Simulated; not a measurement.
Someone proposes this structure and relaxes it. Dimethyl telluride, multiplicity 3.

```xyz
9

C      1.5567    -0.0831     0.0283
Te     0.1016     0.6974    -1.2908
C     -1.5884     0.0987    -0.0206
H      2.0498    -0.9599    -0.4162
H      2.3752     0.6541     0.1932
H      1.0806    -0.3795     0.9765
H     -1.2277    -0.5665     0.7137
H     -2.3234    -0.4195    -0.6198
H     -2.0244     0.9583     0.4357
```
Charge 0, spin multiplicity 3.

Calculation: PBE0/def2-TZVP with def2 ECPs, unrestricted as run.

After 74 energy evaluations the energy has fallen by 77.7 kJ/mol and it ends as a complex of CH3Te + CH3 (closest contact H6···H8 2.7 Å). Against the intended bonding: No longer counted as bonds: Te2–C3 (2.20 → 4.41 Å). The end point (C1): minimum of the loosely bound pieces.

Final geometry:
```xyz
9

C      1.7473     0.0960    -0.2008
Te     1.2471     0.8869    -2.1208
C     -2.1235    -0.2097     0.5050
H      2.2244    -0.8699    -0.3731
H      2.4598     0.7593     0.2858
H      0.8506    -0.0341     0.4007
H     -2.2779    -1.2485     0.7590
H     -1.7121     0.0581    -0.4586
H     -2.4158     0.5619     1.2027
```

At this level the state lies 247.5 kJ/mol above the end found at multiplicity 1. At the end point <S²> = 2.01. Spin–orbit coupling is left out, which matters for heavy atoms. Which piece holds the spin is not read from the run. Distances between the pieces and their soft modes are only loosely converged. Bonds are judged by distance (1.2 times the sum of covalent radii, 1.32 for bridging hydrogen, 1.5 where pieces are held stiffly; atoms across a flat four-ring of two O, N, S or halogen bridges, and doubly bridged s-block atoms, are not joined).
